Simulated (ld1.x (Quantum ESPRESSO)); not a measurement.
**Ge: TM pseudisation with PBE, scalar-relativistic reference atom.**

germanium (Ge), norm-conserving Troullier–Martins (Kleinman–Bylander form), made with ld1.x (Quantum ESPRESSO) 7.5 (PBE, scalar-relativistic). Core [Ar] 3d10, reference 4s1 4p0 (charge +3). Waves: 4s (bound): rc 1.20 bohr; 4p (bound, empty): rc 1.80 bohr; 4d channel at 0.2 Ry: rc 1.65 bohr. Local part: the d channel. Core correction: none.

All-electron outer shells of the reference configuration (PBE, scalar-relativistic, ld1.x):

```tsv
shell	level (eV)	outermost node (bohr)	outermost maximum (bohr)
4s	-40.46	0.76	1.62
4p	-30.07	0.81	1.86
```

Results:

| Item | Value |
| --- | --- |
| Cutoffs needed | 50 Ry and 160 Ry (the cutoffs (Ry, on a coarse ladder) from which the occupation-weighted sum of valence levels, in a spherical-Bessel basis at the reference potential, stays within 10 and 1 mRy of its value at 400 Ry) |
| Ghost test | ghost state, extra bound levels that the all-electron valence spectrum of the same l lacks: p at -457.7 eV; a true bound ghost makes a file unfit for plane-wave use (spherical-Bessel basis up to 400 Ry, 20 bohr box) |
| Largest excitation error | +632 meV (all-electron minus pseudo) for 4s0 4p4, out of 7 test configurations |

Generation and tests took about 1.1 s on one core of a shared server CPU.
